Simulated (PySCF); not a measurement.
Geometry (Å), X unknown:
```
atom      x      y      z
  X1  -1.19   0.03  -0.89
  N2  -1.22  -0.03   0.85
  C3  -0.75  -0.08   2.18
  H4  -0.25   0.87   2.46
  H5  -1.58  -0.24   2.88
  H6  -0.02  -0.90   2.32
  N7   0.48   0.03  -1.40
  C8   1.89   0.03  -1.31
  H9   2.33  -0.12  -2.31
 H10   2.26   0.98  -0.91
 H11   2.25  -0.79  -0.66
Cl12  -2.05   2.08  -1.51
Cl13  -2.12  -1.93  -1.67
```

Total charge 0, multiplicity 1, PBE0-D3(BJ)/def2-SVP geometry.

GIAO shieldings of the other atoms, PBE0, x2c-TZVPall-2c with free s on X and pcSseg-1 elsewhere, two-component X2C with screened spin–orbit coupling, gas phase (PySCF).

```
              atoms  spin-free (ppm)  with spin–orbit (ppm)
          Cl12/Cl13            724.3                  772.2
              N2/N7           -141.4                 -168.6
              C3/C8            134.2                  132.5
H4/H5/H6/H9/H10/H11            27.33                  26.48
```

The difference holds spin–orbit coupling and the nuclei's own spin-dependent field terms, which count from fluorine on.

Problem. What is X, and roughly what is its own shielding with spin–orbit coupling?

Solution. X is tungsten (W); σ = 4372 ppm at X1. The compound is W(NMe)2Cl2 (C[N]=[W]([Cl])([Cl])=[N]C, C$_{2}$H$_{6}$Cl$_{2}$N$_{2}$W).

Run times: of two timed runs behind this (inputs of 13 atoms), the shorter took 3.3 min of wall time and the longer 13 min, on one thread of Arm Neoverse V1. The hosts were shared with other jobs.
